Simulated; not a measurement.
Values are calculated unless marked as measured or tabulated.
Species: Ac64+. Configuration: [Ar] 3d7 (the NIST ground configuration). Code: a radial shooting solver on a logarithmic mesh with Libxc functionals. Model: non-relativistic Kohn-Sham, r2SCAN, spin-polarised, spherical densities, point nucleus; open shells are filled with parallel spins first (spin-orbit coupling, left out, can overturn this in heavy ions); meta-GGA in the generalised Kohn-Sham scheme; relativity is left out, which matters for an element this heavy.

Local quantities along the radius. ELF = 1/(1 + alpha^2) is the electron localisation function; alpha = (tau - tau_W)/tau_unif compares the Pauli kinetic energy density with that of the uniform gas (summed over spins).

r (bohr),ELF,alpha
0.0008769,0.999,0.02394
0.001088,0.999,0.02518
0.001351,0.999,0.02681
0.001676,0.999,0.02899
0.002097,0.999,0.03207
0.002603,0.999,0.03622
0.00323,0.998,0.04213
0.004009,0.997,0.05084
0.005016,0.996,0.06481
0.006225,0.993,0.08666
0.007726,0.985,0.1239
0.009666,0.964,0.1943
0.012,0.905,0.3245
0.01489,0.754,0.5713
0.01848,0.512,0.9772
0.02312,0.345,1.378
0.02869,0.368,1.310
0.03561,0.543,0.9180
0.0442,0.707,0.6442
0.05529,0.730,0.6082
0.06862,0.570,0.8679
0.08517,0.350,1.363
0.1057,0.388,1.255
0.1322,0.655,0.7259
0.1641,0.793,0.5108
0.2037,0.780,0.5315
0.2548,0.577,0.8567
0.3163,0.180,2.138
0.3925,0.012,8.929
0.4872,0.000,68.96

On this mesh the ELF has minima near r = 0.026, 0.095 bohr, which separate the shells, and maxima near 0.049 (0.74), 0.18 (0.80).

Timing: the run behind this needed 0.08 s of wall time on one thread of Arm Neoverse V2. The host was shared, so the time is rough.
